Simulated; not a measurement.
Co18+, 9 electrons, occupied as [He] 2s2 2p5 (the NIST ground configuration).

Method: scalar-relativistic Kohn-Sham, LDA (Slater exchange, Perdew-Wang correlation), spin-polarised, spherical densities, finite nucleus; open shells are filled with parallel spins first; Fermi nuclear charge, rms radius 3.7875 fm; computed with a radial shooting solver on a logarithmic mesh with Libxc functionals.

Energy parts (eV):
| part | energy |
|---|---|
| total | -32470.192 |
| kinetic | 32943.729 |
| electron-nucleus | -70137.946 |
| Hartree | 5716.465 |
| exchange-correlation | -992.440 |

Orbitals (lengths in bohr, moments of r in powers of bohr):
[
 {"orbital": "1s up", "occ.": "1", "eigenvalue (eV)": "-8330.384", "<1/r>": "27.01", "<r>": "0.05621"},
 {"orbital": "1s down", "occ.": "1", "eigenvalue (eV)": "-8325.355", "<1/r>": "27.02", "<r>": "0.05619"},
 {"orbital": "2s up", "occ.": "1", "eigenvalue (eV)": "-1573.466", "<1/r>": "6.002", "<r>": "0.2478"},
 {"orbital": "2s down", "occ.": "1", "eigenvalue (eV)": "-1566.355", "<1/r>": "5.988", "<r>": "0.2483"},
 {"orbital": "2p up", "occ.": "3", "eigenvalue (eV)": "-1459.848", "<1/r>": "5.894", "<r>": "0.2160"},
 {"orbital": "2p down", "occ.": "2", "eigenvalue (eV)": "-1451.371", "<1/r>": "5.883", "<r>": "0.2165"}
]

The highest occupied level is 2p down at -1451.4 eV. The spin density at the nucleus is -1.820 e/bohr^3 (1s -5.855, 2s 4.035). For comparison, the ionisation energy in NIST's Atomic Spectra Database is 1505 eV (measured). In exact Kohn-Sham theory the highest level is minus the ionisation energy, but local and semilocal functionals leave it too shallow, through self-interaction and a potential that decays too fast; potentials with the right tail come closer. The density falls to 0.001 e/bohr^3 at r = 0.83 bohr.

Time and hardware: the calculation behind this needed 0.07 s of wall time on one thread (processor not recorded).
